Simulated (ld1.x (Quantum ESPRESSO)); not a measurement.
# Transferability test, TM potential for Pu

- Element: plutonium (Pu)
- Generator: ld1.x (Quantum ESPRESSO) 7.5
- Type: norm-conserving Troullier–Martins (Kleinman–Bylander form)
- Functional: PBE
- Relativity: scalar-relativistic
- Frozen core: [Xe] 4f14 5d10
- Valence charge: 16
- Reference configuration: 5f6 6s2 6p6 6d0 7s1.5 7p0.5
- Partial waves: 6s (bound): rc 1.60 bohr; 6p (bound): rc 1.55 bohr; 5f (bound): rc 1.15 bohr; 6d (bound, empty): rc 2.55 bohr
- Local potential: the d channel
- Core correction: none

Occupied shells without a wave of their own: 7p, 7s. They enter only through the test configuration that unscreens the potential.

Energies are relative to the spin-unpolarised reference configuration 5f6 6s2 6p6 6d0 7s1.5 7p0.5; without spin polarisation the order of configurations can differ from experiment.

```tsv
valence configuration	charge	ΔE all-electron (eV)	error AE − PS (meV)
5f6 6s2 6p6 6d0 7s2 7p0	0	-1.471	+190
5f6 6s2 6p6 6d0 7s1 7p0	+1	4.856	-281
5f6 6s2 6p6 6d0 7s0 7p0	+2	16.576	-1108
5f5 6s2 6p6 6d0 7s2 7p0	+1	5.691	+522
5f7 6s2 6p6 6d0 7s0 7p0	+1	6.941	-601
5f5 6s2 6p6 6d0 7s0 7p0	+3	38.239	-1862
5f5 6s2 6p6 6d1 7s2 7p0	0	0.355	+316
```

Levels in the configuration 5f5 6s2 6p6 6d0 7s0 7p0:

| level | all-electron (eV) | pseudo (eV) |
| --- | --- | --- |
| 5f | -28.343 | -29.252 |
| 6s | -75.377 | -76.194 |
| 6p | -47.715 | -48.380 |

The 7p, 7s levels have no wave, so the channel is fitted at the deeper level alone: the likely source of the large errors.

The potential misses its own reference levels by up to 0.4 eV.

The calculation behind this needed 2.9 s of wall time on one thread (processor not recorded).
